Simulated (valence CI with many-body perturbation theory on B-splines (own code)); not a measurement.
**Db⁷³⁺: electric-dipole lines**

Method: configuration interaction combined with many-body perturbation theory (CI+MBPT): four valence electrons over a frozen Dirac-Fock core [Ar] 3d10, radial functions for each j: 11 s, 11 p, 10 d, 8 f, 5 g, 2 h, with the one-electron correlation potential Σ1 (screened to all orders), the two-electron term Σ2, the three-electron term Σ3, Breit, model QED; selected single and double excitations, second order for the rest, scaled by the run's own slope (own B-spline code, finite nucleus).

No measured spectrum was set against this ion. As an estimate, large intervals hold to a few tenths of a per cent, small ones and those within an open d or f shell to about a per cent. Among the levels kept, up to 610 cm⁻¹ of a level comes from second order outside the variational space, and about a tenth of that is noise between levels of different J, which matters for small intervals.

Lines 1 to 50 of 577 in falling wavelength, among levels below 2330.4 eV, chosen from the strongest by gf and those to the six lowest levels. Wavelengths and rates use the calculated energies. Electric multipoles are in the length gauge, E1 and E2 with the static RPA response of the core. Weak lines are less certain than strong ones. Lines between different terms over intervals too small for the method are left out, as are lines whose strength nearly cancels. Where a level lies close to another of its J and parity, the split of strength between their lines is uncertain. The highest levels of a list are the least certain.

Levels are named by their leading jj configuration (3d3/2^4 stands for four electrons in 3d with j = 3/2), which in mixed levels can hold well under half, so a name can repeat and another be missing. Letters in brackets count levels of one name in rising energy.

| λ vac (Å) | Upper | Lower | A (s⁻¹) | S (a.u.) with core polarisation | S without |
| --- | --- | --- | --- | --- | --- |
| 79.62 | (4s 4p1/2 4d3/2^2) J=3 | (4s^2 4d3/2^2) J=2 | 2.66e+10 | 4.64e-02 | 4.87e-02 |
| 74.86 | (4s 4p1/2^2 4d3/2) J=2 | (4s^2 4p1/2 4d3/2) J=1 | 2.87e+10 | 2.97e-02 | 3.12e-02 |
| 74.60 | (4s 4p1/2 4p3/2 4d3/2) J=4 | (4s^2 4p3/2 4d3/2) J=3 | 3.23e+10 | 5.96e-02 | 6.27e-02 |
| 74.14 | (4s 4p1/2 4d3/2 4d5/2) J=5 | (4s^2 4d3/2 4d5/2) J=4 | 3.58e+10 | 7.93e-02 | 8.33e-02 |
| 73.48 | (4p1/2^2 4p3/2 4d3/2) J=3 | (4s 4p1/2 4p3/2 4d3/2) J=2 [d] | 2.09e+10 | 2.86e-02 | 3.01e-02 |
| 72.60 | (4s 4p1/2 4p3/2 4f5/2) J=4 [b] | (4s^2 4p3/2 4f5/2) J=3 | 1.68e+10 | 2.85e-02 | 2.99e-02 |
| 72.18 | (4s 4p1/2 4p3/2 4f5/2) J=5 | (4s^2 4p3/2 4f5/2) J=4 | 3.95e+10 | 8.07e-02 | 8.47e-02 |
| 69.80 | (4s 4p1/2 4d5/2^2) J=5 | (4s^2 4d5/2^2) J=4 | 4.74e+10 | 8.75e-02 | 9.19e-02 |
| 69.33 | (4s 4p1/2 4p3/2 4f7/2) J=6 | (4s^2 4p3/2 4f7/2) J=5 | 5.44e+10 | 1.16e-01 | 1.22e-01 |
| 69.15 | (4s 4p1/2 4d3/2 4d5/2) J=3 [b] | (4s^2 4d3/2 4d5/2) J=3 | 2.60e+10 | 2.97e-02 | 3.12e-02 |
| 69.10 | (4s 4p1/2 4d3/2 4d5/2) J=3 [c] | (4s^2 4d3/2 4d5/2) J=2 | 2.31e+10 | 2.63e-02 | 2.76e-02 |
| 69.00 | (4s 4p1/2 4p3/2 4d3/2) J=2 [b] | (4s^2 4p3/2 4d3/2) J=2 | 3.34e+10 | 2.71e-02 | 2.84e-02 |
| 68.85 | (4s 4p1/2 4p3/2 4d5/2) J=5 | (4s^2 4p3/2 4d5/2) J=4 | 4.41e+10 | 7.81e-02 | 8.21e-02 |
| 68.44 | (4s 4p1/2 4p3/2 4f7/2) J=5 [b] | (4s^2 4p3/2 4f7/2) J=4 | 4.74e+10 | 8.24e-02 | 8.65e-02 |
| 68.21 | (4s 4p1/2 4d5/2^2) J=3 [a] | (4s^2 4d5/2^2) J=2 | 5.08e+10 | 5.57e-02 | 5.85e-02 |
| 67.97 | (4s 4p1/2^2 4p3/2) J=2 | (4s^2 4p1/2 4p3/2) J=2 | 3.82e+10 | 2.96e-02 | 3.11e-02 |
| 67.89 | (4s 4p1/2 4p3/2 4f7/2) J=4 [b] | (4s^2 4p3/2 4f7/2) J=3 | 3.65e+10 | 5.07e-02 | 5.32e-02 |
| 67.88 | (4s 4p1/2 4p3/2 4f5/2) J=4 [a] | (4s^2 4d3/2 4d5/2) J=4 | 2.04e+10 | 2.84e-02 | 2.98e-02 |
| 67.58 | (4s 4p1/2 4p3/2 4d5/2) J=4 [c] | (4s^2 4p3/2 4d5/2) J=3 | 3.26e+10 | 4.47e-02 | 4.70e-02 |
| 67.57 | (4s 4p1/2 4p3/2^2) J=3 | (4s^2 4p3/2^2) J=2 | 4.40e+10 | 4.69e-02 | 4.93e-02 |
| 67.52 | (4s 4p1/2^2 4f5/2) J=3 | (4s^2 4p1/2 4f5/2) J=2 | 5.62e+10 | 5.98e-02 | 6.27e-02 |
| 67.40 | (4p1/2^2 4p3/2 4d5/2) J=4 | (4s 4p1/2 4p3/2 4d5/2) J=3 [c] | 3.19e+10 | 4.34e-02 | 4.56e-02 |
| 67.17 | (4s 4p1/2^2 4d5/2) J=3 | (4s^2 4p1/2 4d5/2) J=3 | 3.87e+10 | 4.05e-02 | 4.25e-02 |
| 67.02 | (4p1/2^2 4p3/2 4d5/2) J=3 | (4s 4p1/2 4p3/2 4d5/2) J=2 [d] | 3.54e+10 | 3.68e-02 | 3.87e-02 |
| 66.81 | (4s 4p1/2 4d5/2^2) J=1 [b] | (4s^2 4d5/2^2) J=0 | 5.55e+10 | 2.45e-02 | 2.57e-02 |
| 66.64 | (4s 4p1/2 4p3/2 4f5/2) J=3 [b] | (4s^2 4p3/2 4f5/2) J=3 | 3.17e+10 | 3.24e-02 | 3.40e-02 |
| 66.39 | (4s 4p1/2^2 4d5/2) J=3 | (4s^2 4p1/2 4d5/2) J=2 | 5.31e+10 | 5.37e-02 | 5.64e-02 |
| 66.38 | (4s 4p1/2 4p3/2 4f5/2) J=4 [c] | (4s^2 4p3/2 4f5/2) J=4 | 4.16e+10 | 5.41e-02 | 5.68e-02 |
| 66.33 | (4s 4p1/2 4p3/2 4f7/2) J=3 [b] | (4s^2 4p3/2 4f7/2) J=3 | 3.78e+10 | 3.81e-02 | 4.00e-02 |
| 66.27 | (4s 4p1/2 4p3/2 4d5/2) J=3 [b] | (4s^2 4p3/2 4d5/2) J=2 | 3.45e+10 | 3.47e-02 | 3.65e-02 |
| 66.14 | (4s 4p1/2 4d3/2^2) J=2 [b] | (4s^2 4d3/2^2) J=2 | 4.03e+10 | 2.87e-02 | 3.02e-02 |
| 66.02 | (4p1/2^2 4p3/2 4d5/2) J=3 | (4s 4p1/2 4p3/2 4d5/2) J=3 [d] | 4.14e+10 | 4.12e-02 | 4.33e-02 |
| 65.99 | (4s 4p1/2^2 4f7/2) J=4 | (4s^2 4p1/2 4f7/2) J=4 | 4.39e+10 | 5.60e-02 | 5.88e-02 |
| 65.97 | (4s 4p1/2 4p3/2 4d3/2) J=3 [c] | (4s^2 4p3/2 4d3/2) J=3 | 5.79e+10 | 5.74e-02 | 6.03e-02 |
| 65.88 | (4p1/2^2 4p3/2^2) J=2 | (4s 4p1/2 4p3/2^2) J=2 [b] | 3.64e+10 | 2.57e-02 | 2.70e-02 |
| 65.82 | (4s 4p1/2 4p3/2 4f5/2) J=3 [c] | (4s^2 4p3/2 4f5/2) J=2 | 3.43e+10 | 3.38e-02 | 3.55e-02 |
| 65.77 | (4s 4p1/2^2 4f7/2) J=4 | (4s^2 4p1/2 4f7/2) J=3 | 7.64e+10 | 9.66e-02 | 1.01e-01 |
| 65.61 | (4s 4p1/2^2 4p3/2) J=2 | (4s^2 4p1/2 4p3/2) J=1 | 4.24e+10 | 2.96e-02 | 3.11e-02 |
| 65.35 | (4s 4p1/2 4d5/2^2) J=2 [b] | (4s^2 4d5/2^2) J=2 | 5.49e+10 | 3.78e-02 | 3.97e-02 |
| 64.95 | (4p1/2^2 4p3/2 4d5/2) J=4 | (4s 4p1/2 4p3/2 4d5/2) J=4 [b] | 2.69e+10 | 3.27e-02 | 3.44e-02 |
| 64.93 | (4p1/2^2 4p3/2 4d3/2) J=2 | (4s 4p1/2 4p3/2 4d3/2) J=2 [b] | 4.62e+10 | 3.12e-02 | 3.28e-02 |
| 64.89 | (4s 4p1/2^2 4d3/2) J=1 | (4s^2 4p1/2 4d3/2) J=2 | 8.58e+10 | 3.47e-02 | 3.64e-02 |
| 64.81 | (4p1/2^2 4p3/2 4d3/2) J=1 | (4s 4p1/2 4p3/2 4d3/2) J=1 [c] | 6.66e+10 | 2.68e-02 | 2.82e-02 |
| 64.77 | (4s 4p1/2 4p3/2 4d5/2) J=2 [c] | (4s^2 4p3/2 4d5/2) J=1 | 5.49e+10 | 3.68e-02 | 3.87e-02 |
| 64.74 | (4s 4p1/2 4d5/2^2) J=1 [a] | (4s^2 4d5/2^2) J=2 | 6.05e+10 | 2.43e-02 | 2.55e-02 |
| 64.55 | (4s 4p1/2 4p3/2 4f7/2) J=2 [c] | (4s^2 4p3/2 4f7/2) J=2 | 3.75e+10 | 2.49e-02 | 2.62e-02 |
| 64.41 | (4p1/2^2 4p3/2 4d3/2) J=3 | (4s 4p1/2 4p3/2 4d3/2) J=3 [c] | 7.11e+10 | 6.56e-02 | 6.89e-02 |
| 64.40 | (4s 4p1/2 4d5/2^2) J=4 [b] | (4s^2 4d5/2^2) J=4 | 5.03e+10 | 5.96e-02 | 6.26e-02 |
| 64.26 | (4s 4p1/2^2 4f5/2) J=2 | (4s^2 4p1/2 4f5/2) J=3 | 8.46e+10 | 5.54e-02 | 5.81e-02 |
| 64.18 | (4s 4p1/2 4p3/2 4d5/2) J=2 [b] | (4s^2 4p3/2 4d5/2) J=2 | 4.63e+10 | 3.02e-02 | 3.18e-02 |

Timing: the calculation behind this took 2.5 min of wall time on one thread of Arm Neoverse V1. The host was shared with other jobs.
